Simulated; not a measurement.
Gas-phase electronic energies from the program, PBE0-D4/def2-TZVP geometries. CCSD(T)/CBS adds triple-zeta CCSD(T) − MP2 to the extrapolated MP2 energy (def2 sets, frozen cores). This one scheme is used for every species. Functionals use def2-TZVPP. B3LYP here is the variant with VWN-RPA as its local correlation; programs differ in this. For Ga outer-core shells are correlated without core-valence functions, which leaves a few kJ/mol of doubt a bond. Scalar relativity is left out up to krypton. Each species was taken in one conformer, which may not be the lowest.

`[CH3][GaH][BH]N` + CH₄ → `C[BH][GaH][CH3]` + NH₃  (formal exchange of groups at a B–N bond)

`[CH3][GaH][BH]N`:

Cartesian coordinates in Å:
```
C -0.730 -2.002 -0.419
Ga 0.570 -0.702 0.319
B 0.152 1.316 0.678
N 0.364 2.362 -0.212
H -0.316 -2.463 -1.321
H -1.695 -1.559 -0.665
H -0.891 -2.813 0.298
H 1.970 -1.348 0.701
H -0.318 1.632 1.742
H 0.751 2.258 -1.134
H 0.144 3.320 0.012
```

CH₄:

Cartesian coordinates in Å:
```
C 0.000 0.000 0.000
H -0.289 -0.450 -0.949
H 0.652 0.853 -0.186
H 0.528 -0.736 0.605
H -0.891 0.333 0.531
```

`C[BH][GaH][CH3]`:

```xyz
12

C    -0.607    1.639    1.449
B     0.569    0.771    0.911
Ga    0.659   -0.153   -0.953
C    -0.072   -1.943   -1.377
H    -1.161    0.943    2.103
H    -0.288    2.451    2.110
H    -1.322    2.019    0.718
H     1.479    0.581    1.678
H     1.369    0.564   -2.177
H    -0.815   -1.851   -2.175
H    -0.537   -2.439   -0.524
H     0.726   -2.584   -1.763
```

NH₃:

Z-matrix (Å, degrees):
```
N
H 1 1.013
H 1 1.013 2 107.1
H 1 1.013 2 107.1 3 -114.5
```

| level | ΔE (kJ/mol) |
| --- | --- |
| ωB97M-V | 142.5 |
| PBE0 | 141.1 |
| B3LYP | 145.6 |
| HF/def2-TZVPP | 139.3 |
| SCS-MP2/def2-TZVPP | 143.2 |
| CCSD(T)/def2-TZVPP | 141.5 |
| MP2/def2-QZVPP | 141.8 |
| SCS-MP2/def2-QZVPP | 141.6 |

Task: What does CCSD(T)/CBS give? (Estimate.)

Result: Computed: +138.7 kJ/mol. The listed levels differ from it by 3.8, 2.4, 6.9, 0.6, 4.5, 2.8, 3.1, 2.9 kJ/mol.

Largest T1 diagnostic among the species: 0.013.

CCSD(T)/CBS has its own doubt, a few kJ/mol and more with outer-core shells, so smaller differences from it don't rank the levels.

Wall-clock times of runs on species here (4 to 12 atoms): B97M-V/def2-TZVPP single point (3 runs), 1 to 6.5 s each on 2 to 4 threads; PBE0-D4/def2-TZVPP single point (4 runs), 0.25 to 2.4 s each on 2 to 4 threads; CCSD(T)/def2-QZVPP single point (2 runs), 4.8 to 10 s each on 2 threads; PBE0-D4/def2-TZVP vibrational analysis (3 runs), 1.7 to 97 s each on 2 to 4 threads; PBE0-D4/def2-TZVP relaxation (4 runs), 0.85 to 40 s each on 2 to 4 threads; CCSD(T)/def2-TZVPP single point (4 runs), 0.55 s to 2.5 min each on 2 to 4 threads. They ran on AMD EPYC 7R13 or Arm Neoverse V2 (where recorded). Some hosts were shared, and the program was a development build.
